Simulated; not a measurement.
The numbers below are computed, except where a source is named.
All-electron atom: U in [Rn] 5f3 7s2 7p1 (not the ground configuration). Code: a radial shooting solver on a logarithmic mesh with Libxc functionals. Model: scalar-relativistic Kohn-Sham, XLYP, spin-unpolarised, spherical densities, finite nucleus; Fermi nuclear charge, rms radius 5.8571 fm.

Radial electron density D(r) = 4 pi r^2 rho(r):

```
   r/bohr * D(r) (the largest magnitude, 176, reaches the edge; | marks zero)
0.0008972 |     *
 0.001256 |        *
 0.001743 |             *
 0.002439 |                   *
 0.003386 |                          *
   0.0047 |                                 *
 0.006577 |                                       *
  0.00913 |                                        *
  0.01278 |                                      *
  0.01774 |                                   *
  0.02482 |                                         *
  0.03445 |                                                    *
  0.04821 |                                                      *
  0.06692 |                                             *
  0.09365 |                                                *
     0.13 |                                                    *
   0.1819 |                                   *
   0.2525 |                                    *
   0.3506 |                                 *
   0.4906 |               *
    0.681 |           *
   0.9529 |      *
    1.323 |   *
    1.851 | *
     2.57 |*
    3.596 *
    4.992 *
    6.985 *
    9.697 *
    13.57 *
```

D(r) has 4 maxima, at r = 0.00856, 0.0424, 0.118, 0.292 bohr, and minima at 0.0173, 0.0749, 0.208 bohr, inside which lie 1.84, 10.85, 30.07 electrons.

The calculation behind this took 0.24 s of wall time on one thread (processor not recorded).
